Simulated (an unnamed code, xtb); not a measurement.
# Two isomers of C2H6ClGa

Structure I: `C[CH2][GaH][Cl]`, a singlet. Structure II: `[CH3][Ga]([CH3])[Cl]`, a singlet. Both are isolated molecules in the gas phase, relaxed with B3LYP-D3(BJ)/def2-SVP; the shapes shown needn't be the lowest conformers.

I (Å):

```csv
atom,x (Å),y (Å),z (Å)
C,0.7500,0.4904,-0.4200
C,0.7763,-1.0343,-0.5527
Cl,-1.5469,-0.2967,2.1249
Ga,-0.4310,1.2020,0.9962
H,0.4284,0.9703,-1.3624
H,-0.7046,2.6772,1.4476
H,1.7588,0.8949,-0.2196
H,1.1181,-1.5173,0.3760
H,-0.2237,-1.4408,-0.7698
H,1.4509,-1.3565,-1.3637
```

II (Å):

```yaml
atoms:
  - { symbol: C, position_ang: [-1.5409, -0.4550, 1.4158] }
  - { symbol: C, position_ang: [-0.3969, -2.6714, -1.1824] }
  - { symbol: Cl, position_ang: [-2.3457, 0.1231, -1.9286] }
  - { symbol: Ga, position_ang: [-1.3353, -1.1144, -0.4275] }
  - { symbol: H, position_ang: [-1.1406, 0.5690, 1.4846] }
  - { symbol: H, position_ang: [-1.0241, -1.0937, 2.1472] }
  - { symbol: H, position_ang: [-2.6118, -0.4090, 1.6702] }
  - { symbol: H, position_ang: [-1.1156, -3.3015, -1.7302] }
  - { symbol: H, position_ang: [0.3590, -2.3269, -1.9060] }
  - { symbol: H, position_ang: [0.0960, -3.2770, -0.4077] }
```

Question: Estimate E(II) − E(I) at the level CCSD(T)/def2-SVP + ΔMP2/def2-TZVPP.

Answer: Calculated at CCSD(T)/def2-SVP + ΔMP2/def2-TZVPP: E(II) − E(I) = −12.7 kcal/mol, so structure II lies lower.

The same difference at several levels:

```json
{"level": "GFN2-xTB", "geometry": "GFN2-xTB", "E(II) − E(I) (kcal/mol)": "+1.1", "departure from the last row (kcal/mol)": "+13.8", "job, with rough time for the two": "optimisation"}
{"level": "HF/STO-3G", "geometry": "GFN2-xTB", "E(II) − E(I) (kcal/mol)": "−10.7", "departure from the last row (kcal/mol)": "+2.0", "job, with rough time for the two": "single point, 0.5 s"}
{"level": "r2SCAN-D4/def2-SVP", "geometry": "GFN2-xTB", "E(II) − E(I) (kcal/mol)": "−11.2", "departure from the last row (kcal/mol)": "+1.5", "job, with rough time for the two": "single point, 4.2 s"}
{"level": "B3LYP-D3(BJ)/def2-SVP", "geometry": "B3LYP-D3(BJ)/def2-SVP", "E(II) − E(I) (kcal/mol)": "−9.9", "departure from the last row (kcal/mol)": "+2.8", "job, with rough time for the two": "optimisation, 92 s"}
{"level": "HF/def2-SVP", "geometry": "B3LYP-D3(BJ)/def2-SVP", "E(II) − E(I) (kcal/mol)": "−10.1", "departure from the last row (kcal/mol)": "+2.6", "job, with rough time for the two": "part of the CCSD(T) run"}
{"level": "MP2/def2-SVP", "geometry": "B3LYP-D3(BJ)/def2-SVP", "E(II) − E(I) (kcal/mol)": "−10.8", "departure from the last row (kcal/mol)": "+1.9", "job, with rough time for the two": "part of the CCSD(T) run"}
{"level": "CCSD(T)/def2-SVP", "geometry": "B3LYP-D3(BJ)/def2-SVP", "E(II) − E(I) (kcal/mol)": "−9.8", "departure from the last row (kcal/mol)": "+2.9", "job, with rough time for the two": "single point"}
{"level": "CCSD(T)/def2-SVP + ΔMP2/def2-TZVPP", "geometry": "B3LYP-D3(BJ)/def2-SVP", "E(II) − E(I) (kcal/mol)": "−12.7", "departure from the last row (kcal/mol)": "", "job, with rough time for the two": "single point, 32 s"}
```

As drawn, II has 1 C–Ga, 1 C–H in place of 1 C–C, 1 Ga–H.

GFN2-xTB puts the two in the other order. The largest departure from CCSD(T)/def2-SVP + ΔMP2/def2-TZVPP is that of GFN2-xTB, 13.8 kcal/mol. The last row adds to CCSD(T) the change of the MP2 difference between the two basis sets, here −2.9 kcal/mol.

With harmonic frequencies from B3LYP-D3(BJ)/def2-SVP (ideal gas, rigid rotor, one conformer each, 400 K, 1 atm): on the last row, ΔE + ΔZPE = −12.8 kcal/mol. A mode under 50 cm⁻¹ makes harmonic enthalpies and free energies unreliable, so none is given.

The correlated steps freeze 16 core orbitals; the filled d shell of Ga is correlated, in a basis made for valence electrons. Run with the unnamed code, xtb 6.7.1; the last row on 2 threads of Arm Neoverse V1 on a shared host.
